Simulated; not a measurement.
Species: Md55+. Configuration: [Kr] 4d10. Calculated with a radial shooting solver on a logarithmic mesh with Libxc functionals: Dirac Kohn-Sham, BLYP, spin-unpolarised, spherical densities, point nucleus.

Radial electron density D(r) = 4 pi r^2 rho(r):

```
   r/bohr * D(r) (the largest magnitude, 200, reaches the edge; | marks zero)
 0.001759 |                   *
 0.002254 |                        *
 0.002911 |                              *
 0.003731 |                                    *
 0.004819 |                                         *
 0.006225 |                                            *
 0.007978 |                                             *
  0.01031 |                                          *
  0.01321 |                                       *
  0.01706 |                                       *
  0.02186 |                                           *
  0.02824 |                                                  *
  0.03618 |                                                      *
  0.04674 |                                                  *
  0.06038 |                                            *
  0.07737 |                                              *
  0.09995 |                                                   *
   0.1281 |                                          *
   0.1654 |                         *
    0.212 |                       *
   0.2739 |                        *
   0.3509 |              *
   0.4533 |  *
   0.5856 *
   0.7504 *
   0.9694 *
```

D(r) has 4 maxima, at r = 0.00725, 0.0368, 0.0992, 0.253 bohr, and minima at 0.0157, 0.0649, 0.193 bohr, inside which lie 2.13, 10.88, 29.13 electrons.

The calculation behind this took 0.13 s on one thread (processor not recorded).
